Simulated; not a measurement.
A set of 12 reactions (redistribution), with CCSD(T)/CBS values in kJ/mol:

```tsv
reaction	ΔE
`C=C[SiH2]O[SiH2]F` + `[SiH3]OCI` → `F[SiH2]OCI` + `C=C[SiH2]O[SiH3]`	4.6
`[SiH3]OC[SiH2]S` + `BC=S` → `S=C[SiH2]S` + `BCO[SiH3]`	15.0
`[GaH2][SnH3]` + `[CH3][AlH][SiH3]` → `[CH3][AlH][SnH3]` + `[SiH3][GaH2]`	-3.1
`[NH2][Al]([NH2])[NH2]` + `[OH][In]([Cl])[Br]` → `[NH2][Al]([NH2])[Cl]` + `[NH2][In]([OH])[Br]`	6.5
`C=C[SiH2]O[SiH](F)F` + `F[SiH](F)[S][GeH3]` → `C=C[SiH2]S[SiH](F)F` + `F[SiH](F)[O][GeH3]`	54.4
`[CH3][AlH][SiH2]Br` + `C=NB[SiH3]` → `C=[N][AlH][SiH2]Br` + `CB[SiH3]`	47.6
`F[CH2][AlH][GeH3]` + `[CH3][Al]([CH3])[F]` → `[CH3][Al]([F])[GeH3]` + `[CH3][AlH][CH2]F`	4.3
`[BH2][AlH][O]C` + `B[O][GeH2][CH3]` → `B[O][AlH][BH2]` + `C[O][GeH2][CH3]`	-5.0
`[SeH][SiH2][SeH]` + `N[CH](F)[AlH][OH]` → `[OH][AlH][SiH2][SeH]` + `NC(F)[SeH]`	86.8
`[CH3][Mg][NH2]` + `CC(C)[Si]O` → `C[CH](C)[Mg][NH2]` + `C[Si]O`	20.3
`C[Si](N)(O)O[SiH3]` + `[BH2][AlH][CH3]` → `C[SiH](O)O[SiH3]` + `[BH2][Al]([CH3])[NH2]`	-26.9
`C=C(F)[SiH2][SeH]` + `CO[SiH2]N` → `CO[SiH2][SeH]` + `C=C(F)[SiH2]N`	13.2
```

Calculated with an electronic-structure code (gas phase, PBE0-D4/def2-TZVP geometries, no zero-point term in ΔE). CCSD(T)/CBS is the MP2 limit (def2-TZVPP, def2-QZVPP) plus CCSD(T) − MP2 in def2-TZVPP, frozen cores. This one scheme is used for every species. DFT in def2-TZVPP. B3LYP here is the variant with VWN-RPA as its local correlation; programs differ in this. Elements past krypton have def2 core potentials. For Br, Ga, Ge, I, In, Mg, Se, Sn outer-core shells are correlated without core-valence functions, which leaves a few kJ/mol of doubt a bond. Scalar relativity is left out up to krypton. Each species was taken in one conformer, which may not be the lowest. Close contacts that the SMILES don't draw, and that count in the energies: S···B 2.17 Å in `BC=S`; Br···Al 2.67 Å in `[CH3][AlH][SiH2]Br`.

Problem. Give the mean, mean absolute and largest difference (level minus CCSD(T)/CBS, kJ/mol) for: PBE-D4, r2SCAN-D4, PBE0-D4, B3LYP-D4, ωB97X-V, B2PLYP, PBE, r2SCAN, B3LYP, MP2/def2-TZVPP, SCS-MP2/def2-TZVPP, CCSD/def2-TZVPP, SCS-MP2/def2-QZVPP, MP2/CBS(def2). (An estimate is asked.)

Solution. The calculation gave: 
```tsv
level	mean	mean absolute	largest
PBE-D4	2.5	5.8	24.6
r2SCAN-D4	2.5	3.5	14.4
PBE0-D4	1.8	3.9	13.2
B3LYP-D4	0.9	1.3	5.0
ωB97X-V	-0.5	1.7	-4.7
B2PLYP	-0.1	1.1	-2.9
PBE	1.9	5.5	23.8
r2SCAN	2.3	3.3	14.4
B3LYP	-0.2	2.4	-5.5
MP2/def2-TZVPP	0.2	1.8	4.3
SCS-MP2/def2-TZVPP	-1.5	1.9	-7.0
CCSD/def2-TZVPP	-1.3	2.1	-7.3
SCS-MP2/def2-QZVPP	-1.3	2.1	-7.7
MP2/CBS(def2)	0.6	2.1	8.9
```

The largest T1 diagnostic in the set is 0.021, for `BC=S` (customary mark 0.02).

CCSD(T)/CBS is a level of theory with its own doubt, and the functionals carry their triple-zeta basis error, so these figures describe this set and don't rank the functionals.

Wall times of runs on species here (5 to 15 atoms): PBE-D4/def2-TZVPP single point (48 runs), 0.8 to 9.5 s each on 2 to 4 threads, plus one NVIDIA H100 GPU for 5 of the runs; r2SCAN-D4/def2-TZVPP single point (48 runs), 1.4 to 9.5 s each on 2 to 4 threads, plus one NVIDIA H100 GPU for 5 of the runs; PBE0-D4/def2-TZVP relaxation (48 runs), 7.5 s to 2.1 min each on 2 to 4 threads, plus one NVIDIA H100 GPU for 7 of the runs; CCSD(T)/def2-QZVPP single point (4 runs), 4.2 s to 3.9 min each on 2 to 3 threads, plus one NVIDIA H100 GPU for 3 of the runs. They ran on various AMD EPYC, Arm Neoverse and Intel Xeon processors (where recorded). Some hosts and some GPUs were shared, and the program was a development build.
